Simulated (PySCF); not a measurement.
## Calculated NMR data

Theoretical values (PySCF 2.14.0 with density-fitted response routines): shielding tensors at PBE0/pcSseg-1 (GIAO), geometry from GFN2-xTB. Non-relativistic, in vacuum, rapidly exchanging positions averaged, single conformer.

Scale: 1H (σref 31.72), 13C (σref 186.93) vs TMS (reference shieldings calculated alike). Splittings of carbon signals by F and P are missing where no couplings were computed. Where no couplings were computed, multiplicities follow the n + 1 count of equivalent neighbours, and m marks all less simple cases (inequivalent or close neighbours, rings, F or P nearby). Shifts are as computed. Against solution values, carbons near 30 ppm lie about +3 ppm off and those near 130 ppm about +5 ppm; carbons on Cl a further +6 ppm. Of 1211 compounds with measured shifts, 218 miss one by over three times the rms of a fit or turn the order of signals round; such compounds aren't used in these exercises. Carbons bonded to Cl come out too deshielded.

Compound 1 (C6H14Si). 1H NMR (400 MHz, computed): δ 4.87 (m, 1H), 2.46 (m, 1H), 1.94 (m, 1H), 1.54 (m, 1H), 1.08 (d, 3H), 1.06 (d, 3H), 0.74 (m, 1H), 0.28 (d, 3H). 13C{1H} NMR (computed): δ 33.2 (CH), 31.6 (CH), 21.7 (CH3), 20.6 (CH2), 15.8 (CH3), -2.2 (CH3). Structure: `C[C@@H]1C[Si@@H](C)[C@@H]1C`.

Compound 2 (C8H6N2). 1H NMR (400 MHz, computed): δ 8.00 (m, 1H), 7.94 (d, 1H), 7.92 (m, 1H), 7.80 (m, 1H), 7.42 (d, 1H), 7.40 (m, 1H). 13C{1H} NMR (computed): δ 161.8 (CH2), 160.0 (C), 140.8 (CH), 138.4 (CH), 129.3 (CH), 128.3 (CH), 123.6 (C), 102.0 (C). Structure: SMILES C=Nc1ccccc1C#N.

Compound 3 (C5H7FO3Si). 1H NMR (400 MHz, computed): δ 8.19 (s, 1H), 6.62 (m, 1H), 6.56 (m, 1H), 5.36 (m, 1H), 4.60 (m, 1H), 4.47 (m, 1H), 4.25 (m, 1H). 13C{1H} NMR (computed): δ 166.9, 141.4, 124.6, 57.5, 57.4. Structure: `C(O[C@@H]1C(=C)[C@H]1O[SiH2]F)=O`.

Compound 4 (C7H5ClF4). 1H NMR (400 MHz, computed): δ 2.53 (m, 1H), 1.94 (m, 1H), 1.62 (m, 1H), 1.53 (m, 1H), 1.37 (m, 1H). 13C{1H} NMR (computed): δ 168.4, 136.8, 104.7, 28.1, 24.8, 21.0, 15.0. Structure: `InChI=1S/C7H5ClF4/c8-7(12)2-6(7)1-3(6)4(9)5(10)11/h3H,1-2H2/t3-,6-,7-/m0/s1`.

Time and hardware: 4 timed runs behind this (PBE0/pcSseg-1 NMR shielding; inputs of 16 to 21 atoms) needed 40 to 66 s of wall time each, on one thread of various Arm Neoverse and Intel Xeon processors (where recorded). Some hosts were shared with other jobs, which can slow a run.
